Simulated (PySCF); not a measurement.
C2H9NOSi. Atoms are numbered in the order given.

```xyz
14

Si     0.3283     0.1084    -0.4396
C      1.8934    -0.8936    -0.2799
N      0.5513     1.6996     0.1986
O     -0.8343    -0.7968     0.3634
C     -2.1605    -0.3720     0.5459
H     -0.1082     0.3154    -1.8530
H      1.7372    -1.9235    -0.6371
H      2.2076    -0.9509     0.7753
H      2.7123    -0.4389    -0.8586
H     -0.0156     2.4802    -0.1146
H      0.9012     1.8522     1.1394
H     -2.7263    -0.3569    -0.4064
H     -2.6723    -1.0670     1.2312
H     -2.2140     0.6431     0.9853
```
Charge 0, spin multiplicity 1.

The structure is a stationary point at B3LYP-D3(BJ)/def2-SVP. One conformer was computed; it need not be the lowest.

Calculation: B3LYP/def2-TZVP (PySCF).

ESP charges are fitted to the potential on shells at 1.4 to 2.0 van der Waals radii. Atomic charges (e):

| atom | Mulliken | meta-Löwdin | ESP fit | IAO |
|---|---|---|---|---|
| Si1 | 0.59 | 1.10 | 1.10 | 1.26 |
| C2 | -0.45 | -0.61 | -0.96 | -0.74 |
| N3 | -0.62 | -0.74 | -1.13 | -0.87 |
| O4 | -0.38 | -0.63 | -0.43 | -0.66 |
| C5 | -0.15 | -0.10 | -0.15 | -0.18 |
| H6 | -0.10 | -0.15 | -0.19 | -0.19 |
| H7 | 0.12 | 0.13 | 0.22 | 0.16 |
| H8 | 0.11 | 0.12 | 0.25 | 0.15 |
| H9 | 0.12 | 0.13 | 0.23 | 0.15 |
| H10 | 0.23 | 0.24 | 0.39 | 0.27 |
| H11 | 0.22 | 0.23 | 0.41 | 0.26 |
| H12 | 0.10 | 0.09 | 0.07 | 0.12 |
| H13 | 0.11 | 0.11 | 0.12 | 0.14 |
| H14 | 0.09 | 0.09 | 0.06 | 0.12 |

Task: Give the Mayer and Wiberg (Löwdin basis) orders of the bonds. (The exact figures need the calculation; the answer reports its results.)

Result: 
| bond | Mayer | Wiberg |
|---|---|---|
| Si1–C2 | 1.00 | 1.19 |
| Si1–N3 | 1.14 | 1.51 |
| Si1–O4 | 1.11 | 1.48 |
| O4–C5 | 0.97 | 1.55 |
| Si1–H6 | 0.94 | 0.89 |
| C2–H7 | 0.95 | 0.90 |
| C2–H8 | 0.95 | 0.90 |
| C2–H9 | 0.95 | 0.90 |
| N3–H10 | 0.93 | 0.96 |
| N3–H11 | 0.92 | 0.96 |
| C5–H12 | 0.97 | 0.94 |
| C5–H13 | 0.97 | 0.94 |
| C5–H14 | 0.97 | 0.94 |
